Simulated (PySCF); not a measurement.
## MP2, SCS-MP2 and SOS-MP2 from spin components

System: C$_{2}$H$_{3}$O, charge +1, singlet, geometry from GFN2-xTB. Level: PySCF with MP2/6-311G**. Sums are taken with unrounded values, so a last digit can differ.

The PySCF input:
```python
from pyscf import gto, scf, mp

mol = gto.M(
    atom='''
C    -0.011662   -0.089453   -1.265135
C    -0.007575   -0.000083   -0.007408
H     0.048658    0.768160   -1.928123
H    -0.057038   -1.033270   -1.799776
O     0.100241    0.079345    1.196210
H    -0.678127    0.167568    1.793477
''',
    basis='6-311g**',
    charge=1,
    spin=0,
    verbose=4,
)

mf = scf.RHF(mol)
mf.kernel()

pt = mp.MP2(mf)
pt.kernel()
print('E(MP2) = %.10f' % pt.e_tot)
```

It gave an SCF energy of -152.028808 Eh, a same-spin correlation energy of -0.119647 Eh and an opposite-spin one of -0.386859 Eh.

Work out the MP2, SCS-MP2 (6/5 and 1/3) and SOS-MP2 (1.3 and 0) correlation and total energies.

MP2: -0.386859 + (-0.119647) = -0.506506 Eh, total -152.535314 Eh, as the program printed. SCS-MP2: 1.2 × (-0.386859) + (-0.119647)/3 = -0.504113 Eh, total -152.532921 Eh. SOS-MP2: 1.3 × (-0.386859) = -0.502917 Eh, total -152.531724 Eh. Opposite spins carry 76 % of the MP2 correlation; same-spin pairs are already kept apart by exchange.
